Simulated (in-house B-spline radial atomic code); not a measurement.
## PBE hybrid excitations of Rn

Method: PBE hybrid with 0.2 exact exchange. Computed with an all-electron radial atomic-structure program (B-spline basis): linear response of the closed shell [Xe] 4f14 5d10 6s2 6p6 with the functional's adiabatic kernel; scalar-relativistic (spin-free one-electron X2C), finite nucleus, no spin-orbit coupling, no double excitations, S, P, D and F terms only; shells from n = 4 respond. Only terms of natural parity with L up to 3 were computed.

Spin-orbit coupling is strong here, so these LS terms don't match observed levels.

Command:
```bash
python run_td.py task.json out
```
Settings (radii: box in bohr, nucleus in fm):
```
Z                        86
electrons                86
configuration            [Xe] 4f14 5d10 6s2 6p6
hamiltonian              x2c
method                   pbeh
box_radius               75
exact_exchange_fraction  0.2
rms_radius               5.6915
intervals                76
```

Run time, properties included: 13 s on 1 thread of Arm Neoverse N1 (shared host).

The lowest states, in the order of their Tamm-Dancoff energies; the method's threshold (minus the highest occupied level) is 8.704 eV. Labels give the largest channel, * marks a mixed state, and oscillator strengths are full-response dipole values. Semilocal kernels can invert the small singlet-triplet splittings of Rydberg terms. Energies in eV:

```json
{"state": "6p → 7s 3P", "full response": "?", "Tamm-Dancoff": "?", "oscillator strength": "-"}
{"state": "6p → 7s 1P", "full response": "7.471", "Tamm-Dancoff": "7.478", "oscillator strength": "0.408"}
{"state": "6p → 7p 3S", "full response": "8.343", "Tamm-Dancoff": "8.348", "oscillator strength": "-"}
{"state": "6p → 7p 3D", "full response": "?", "Tamm-Dancoff": "?", "oscillator strength": "-"}
```

Task: Where does 6p → 7p 3D lie?

Result: At 8.435 eV in full response, 8.437 eV in Tamm-Dancoff.

Task: Where does 6p → 7s 3P lie?

Result: At 7.225 eV in full response, 7.239 eV in Tamm-Dancoff.

Task: How large is the singlet-triplet splitting of 6p → 7s (P terms) in Tamm-Dancoff?

Result: 0.239 eV, from the unrounded values.

Task: What polarisabilities and dispersion coefficient does the method give?

Result: Dipole 34.58 bohr³, quadrupole 289.7 bohr⁵, C6 426.1 hartree·bohr⁶ for two such species. Recommended dipole value: 35 ± 2 bohr³ (Schwerdtfeger and Nagle, table of static dipole polarizabilities (2023 update)), which includes relativity and correlation.
